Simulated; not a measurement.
All-electron atom: Ac24+ in [Kr] 4d10 4f14 5s2 5p3.

Method: scalar-relativistic Kohn-Sham, PBE, spin-unpolarised, spherical densities, point nucleus; computed with a radial shooting solver on a logarithmic mesh with Libxc functionals.

Energy parts (eV):
total: -693227.88
kinetic: 806453.92
electron-nucleus: -1708278.12
Hartree: 220084.10
exchange-correlation: -11487.78

Orbitals (lengths in bohr, moments of r in powers of bohr):
orbital,occ.,eigenvalue (eV),<1/r>,<r>
1s,2,-107731.1,116.0,0.01431
2s,2,-20375.68,27.31,0.06015
2p,6,-17198.57,23.16,0.05561
3s,2,-5516.550,10.10,0.1550
3p,6,-4626.734,8.920,0.1586
3d,10,-3819.559,8.309,0.1440
4s,2,-1794.747,4.411,0.3359
4p,6,-1501.874,3.916,0.3597
4d,10,-1195.123,3.551,0.3722
4f,14,-865.7054,3.225,0.3673
5s,2,-785.2496,2.112,0.6662
5p,3,-683.7577,1.897,0.7241

The highest occupied level is 5p at -683.76 eV. The density falls to 0.001 e/bohr^3 at r = 1.57 bohr. For comparison, the ionisation energy in NIST's Atomic Spectra Database is 710 eV (theoretical). In exact Kohn-Sham theory the highest level is minus the ionisation energy, but local and semilocal functionals leave it too shallow, through self-interaction and a potential that decays too fast; potentials with the right tail come closer.

Beside tabulated values, note that spin-unpolarised runs miss the spin-polarisation part of the exchange energy of open shells, and scalar-relativistic runs lack spin-orbit coupling.

The calculation behind this needed 0.15 s of wall time on one thread (processor not recorded).
